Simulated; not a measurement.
A set of 12 reactions (group exchange), with CCSD(T)/CBS values in kJ/mol:

| reaction | ΔE |
| --- | --- |
| `COC(F)OC` + CH₄ → `COC(C)OC` + H–F | -0.5 |
| `O=CC[SiH](O)Cl` + `C=C[SiH2]O` → `C=C[Si@H](O)[Si@@H](O)Cl` + `CC=O` | 19.7 |
| `O[Si](O)(F)[SiH2]F` + `CF` → `FC[SiH2]F` + `O[SiH](O)F` | -2.5 |
| `[CH3][GeH2][AlH][C]#N` + `FCF` → `N#[C][AlH2]` + `[CH3][GeH2][CH](F)F` | 64.9 |
| `CCCCC(=O)O` + `CC=O` → `CCC(C)=O` + `CCC(=O)O` | -29.7 |
| `[CH3][Al]([F])[O][GeH3]` + `BC` → `C[BH][Al]([CH3])[F]` + `[OH][GeH3]` | 193.4 |
| `BN([SiH3])[SiH2]Cl` + `[CH3][GeH3]` → `[CH3][GeH2][SiH2]Cl` + `BN[SiH3]` | 39.6 |
| `N=C[SiH2]O` + `CBr` → `N=C[SiH2]CBr` + H₂O | 99.3 |
| `O[SiH2]OBF` + BH₃ → `B[SiH2]OBF` + H₂O | 125.6 |
| `O[Si](O)(F)Cl` + `S[CH2][GeH2][Cl]` → `O[Si](O)(Cl)[GeH2][Cl]` + `FCS` | 222.1 |
| `[NH2][SnH]([F])[Cl]` + GeH₄ → `[F][SnH]([Cl])[GeH3]` + NH₃ | -45.9 |
| `CCCCCCCBr` + CH₄ → `CCCCBr` + `CCCC` | 8.0 |

Computed with an electronic-structure code on PBE0-D4/def2-TZVP structures; ΔE is electronic, products minus reactants. CCSD(T)/CBS is the MP2 limit (def2-TZVPP, def2-QZVPP) plus CCSD(T) − MP2 in def2-TZVPP, frozen cores. This one scheme is used for every species. Functionals use def2-TZVPP. B3LYP here is the variant with VWN-RPA as its local correlation; programs differ in this. Elements past krypton have def2 core potentials. For Br, Ge, Sn outer-core shells are correlated without core-valence functions, which leaves a few kJ/mol of doubt a bond. Scalar relativity is left out up to krypton. One conformer a species, not always the lowest.

Q: Give the mean, mean absolute and largest difference (level minus CCSD(T)/CBS, kJ/mol) for: PBE-D4, r2SCAN-D4, PBE0-D4, B3LYP-D4, ωB97X-V, ωB97M-V, PBE, r2SCAN, PBE0, B3LYP, CCSD(T)/def2-TZVPP, HF/def2-QZVPP, HF/CBS(def2), MP2/CBS(def2). (An estimate is asked.)

A: The calculation gave: 
```
             level  mean  mean absolute  largest
            PBE-D4  -8.2           13.0    -38.8
         r2SCAN-D4  -0.1            5.3     20.2
           PBE0-D4  -4.8            9.3    -24.8
          B3LYP-D4  -1.1            6.1    -22.6
           ωB97X-V  -0.2            5.4    -16.7
           ωB97M-V   0.6            4.8     14.5
               PBE  -8.2           13.9    -38.3
            r2SCAN  -0.1            5.7     21.8
              PBE0  -4.7           10.4    -24.0
             B3LYP  -1.0            8.2     23.1
CCSD(T)/def2-TZVPP   1.7            2.2      6.2
     HF/def2-QZVPP   9.1           13.1     30.6
      HF/CBS(def2)   9.1           13.2     30.5
     MP2/CBS(def2)   2.6            4.9     13.1
```

The largest T1 diagnostic in the set is 0.014, for `CC=O` (customary mark 0.02).

CCSD(T)/CBS is a level of theory with its own doubt, and the functionals carry their triple-zeta basis error, so these figures describe this set and don't rank the functionals.

Wall-clock times of runs on species here (2 to 23 atoms): PBE-D4/def2-TZVPP single point (45 runs), 0.2 to 8 s each on 2 to 4 threads, plus one NVIDIA H100 GPU for 7 of the runs; B97M-V/def2-TZVPP single point (36 runs), 0.45 to 19 s each on 2 to 4 threads, plus one NVIDIA H100 GPU for 4 of the runs; CCSD(T)/def2-QZVPP single point (13 runs), 0.75 to 38 s each on 2 to 4 threads, plus one NVIDIA H100 GPU for 3 of the runs; PBE0-D4/def2-TZVP vibrational analysis (34 runs), 0.8 s to 5.2 min each on 2 to 4 threads, plus one NVIDIA H100 GPU for 2 of the runs. They ran on various AMD EPYC, Arm Neoverse and Intel Xeon processors (where recorded). Some hosts and some GPUs were shared with other jobs. The program was a development build.
